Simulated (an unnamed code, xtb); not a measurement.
## C2H5KSi: which of two structures lies lower

We compare a, a singlet given by its coordinates, with b, `[K][SiH]1CC1`, a singlet. Both are isolated molecules in the gas phase, relaxed with r2SCAN-D4/def2-SVP.

a (Å):

```xyz
9

C    -0.9235    0.2102   -0.2465
C    -0.1338   -0.8958   -0.3246
K    -2.1879   -1.9182    1.6464
Si   -0.5583   -2.6544   -0.9217
H    -1.9036    0.2483   -0.7504
H    -0.5886    1.1495    0.2142
H     0.8507   -0.8010    0.1711
H     0.7708   -3.1532   -1.4392
H    -1.3405   -2.3854   -2.1968
```

Close contacts (Å): C1–C2 1.36, C1–K3 3.12, C2–K3 3.02, C2–Si4 1.91, K3–Si4 3.13, C1–H5 1.10, C1–H6 1.10, C2–H7 1.11, Si4–H8 1.51, Si4–H9 1.52.

b (Å):

```xyz
9

C     0.4240   -0.2853   -2.2965
C     0.2127   -0.3120   -0.8024
K    -0.3072    4.0734   -1.5626
Si   -0.9071    0.9908   -1.6996
H    -2.1880    0.1961   -1.8942
H     0.0770   -1.1561   -2.8663
H     1.3931    0.0848   -2.6567
H    -0.2744   -1.2005   -0.3821
H     1.0421    0.0403   -0.1748
```

Task: Which of the two would you expect CCSD(T)/def2-TZVP electronic energies to favour?

Result: Structure a; the calculation gives E(b) − E(a) = +2.7 kcal/mol.

The same difference at several levels:

```json
{"level": "r2SCAN-D4/def2-SVP", "geometry": "r2SCAN-D4/def2-SVP", "E(b) − E(a) (kcal/mol)": "+2.4", "departure from the last row (kcal/mol)": "−0.3", "job, with rough time for the two": "optimisation, 71 s"}
{"level": "HF/def2-TZVP", "geometry": "r2SCAN-D4/def2-SVP", "E(b) − E(a) (kcal/mol)": "+8.0", "departure from the last row (kcal/mol)": "+5.3", "job, with rough time for the two": "part of the CCSD(T) run"}
{"level": "MP2/def2-TZVP", "geometry": "r2SCAN-D4/def2-SVP", "E(b) − E(a) (kcal/mol)": "−0.5", "departure from the last row (kcal/mol)": "−3.2", "job, with rough time for the two": "part of the CCSD(T) run"}
{"level": "CCSD(T)/def2-TZVP", "geometry": "r2SCAN-D4/def2-SVP", "E(b) − E(a) (kcal/mol)": "+2.7", "departure from the last row (kcal/mol)": "", "job, with rough time for the two": "single point, 70 s"}
```

MP2/def2-TZVP finds them nearly level. The largest departure from CCSD(T)/def2-TZVP is that of HF/def2-TZVP, 5.3 kcal/mol. Levels run at GFN2-xTB geometries aren't shown.

With harmonic frequencies from r2SCAN-D4/def2-SVP (ideal gas, rigid rotor, one conformer each, 298.15 K, 1 atm): on the last row, ΔE + ΔZPE = +5.1 kcal/mol. A mode under 50 cm⁻¹ makes harmonic enthalpies and free energies unreliable, so none is given.

The correlated steps freeze 12 core orbitals; the last core shell of K is correlated, in a basis made for valence electrons. Programs: unnamed code; the last row on 2 threads of Arm Neoverse V1 on a shared host.
